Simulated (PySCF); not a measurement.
Someone meant to run HF/def2-SV(P) (PySCF) on ClK, charge +1, doublet, at a GFN2-xTB geometry (such geometries of metal compounds can be far from the true shape) (a state made from the parent by changing its charge; the spin is typed, not shown lowest).

Here is a job for PySCF.
```python
from pyscf import gto, scf

mol = gto.Mole()
mol.atom = '''
    K    -0.00000000   -0.00000000   -1.52949124
    Cl    0.00000000    0.00000000    1.70943139
'''
mol.basis = 'def2-sv(p)'
mol.charge = 1
mol.verbose = 4
mol.build()

mf = scf.UHF(mol)
mf.kernel()
```

What the program printed (banner, timings and long lists left out):

```
Traceback (most recent call last):
  File "input.py", line 11, in <module>
  File "site-packages/pyscf/gto/mole.py", line 2604, in build
  File "site-packages/pyscf/gto/mole.py", line 2392, in nelec
RuntimeError: Electron number 35 and spin 0 are not consistent
Note mol.spin = 2S = Nalpha - Nbeta, not 2S+1
```

Q: What went wrong, and how is it mended?

A: spin was left out for an open shell. The program stops before any SCF cycle: `RuntimeError: Electron number 35 and spin 0 are not consistent`. Mend: spin=1.
```diff
 mol.charge = 1
+mol.spin = 1
 mol.build()
```
The mended run converges to -1058.25861 Eh.
